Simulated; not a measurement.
Porphine complexes: r2SCAN-D4/def2-TZVP single points on relaxed structures, gas phase. Core potentials for Rh, no spin–orbit coupling. HOMO and LUMO are taken over both spins. Binding counts from free atoms in the multiplicity of their measured ground term, without zero-point energy. Singlets are spin-restricted. Names give formal oxidation states. A dash marks a value that wasn't run or was left out as unsound. The structures are stationary points that may keep the symmetry of their start. Remarks come from the PBE and PBE0 runs and from stability tests at other levels; not every state was tested.

```
                     species  atoms    state            geometry  HOMO (eV)  LUMO (eV)  gap (eV)  binding per atom (eV)  lowest of the spins relaxed  point group (within 0.1 Å)                        remarks
    Be porphine (C20H12BeN4)     37  singlet     PBE-D4/def2-SVP      -5.13      -2.87      2.26                   5.46                            –                         D4h                              –
ScCl porphine (C20H12ClN4Sc)     38  singlet     PBE-D4/def2-SVP      -5.42      -3.25      2.17                      –                            –                         C4v  restricted SCF unstable in HF
RhCl porphine (C20H12ClN4Rh)     38  singlet  r2SCAN-D4/def2-SVP      -5.36      -3.69      1.67                   5.39  singlet, of singlet/triplet                         C4v  restricted SCF unstable in HF
```

Estimate the rows for CrCl porphine (C20H12ClCrN4) (quartet, PBE-D4/def2-SVP geometry).


| species | atoms | state | geometry | HOMO (eV) | LUMO (eV) | gap (eV) | binding per atom (eV) | lowest of the spins relaxed | point group (within 0.1 Å) | remarks |
| --- | --- | --- | --- | --- | --- | --- | --- | --- | --- | --- |
| CrCl porphine (C20H12ClCrN4) | 38 | quartet | PBE-D4/def2-SVP | -5.30 | -3.24 | 2.05 | 5.40 | – | C4v | spin-contaminated (⟨S²⟩ up to 1.76) (doublet) |

The gap (eV) runs from 1.67 (RhCl porphine) to 2.26 (Be porphine).

Time and hardware: 16 of the runs behind this (inputs of 37 to 38 atoms) took 4.6 to 48 s of wall time each (median 16 s), on one NVIDIA H100 GPU, with 2 threads of AMD EPYC 7R13. Of these: r2SCAN-D4/def2-TZVP single point (8 runs, 37 to 38 atoms), 5.5 to 25 s each; PBE-D4/def2-SVP relaxation (3 runs, 37 to 38 atoms), 14 to 36 s each; r2SCAN-D4/def2-SVP relaxation (38 atoms), 48 s. Each time covers all that its run computed. The hosts and some GPUs were shared, and the program was a development build.
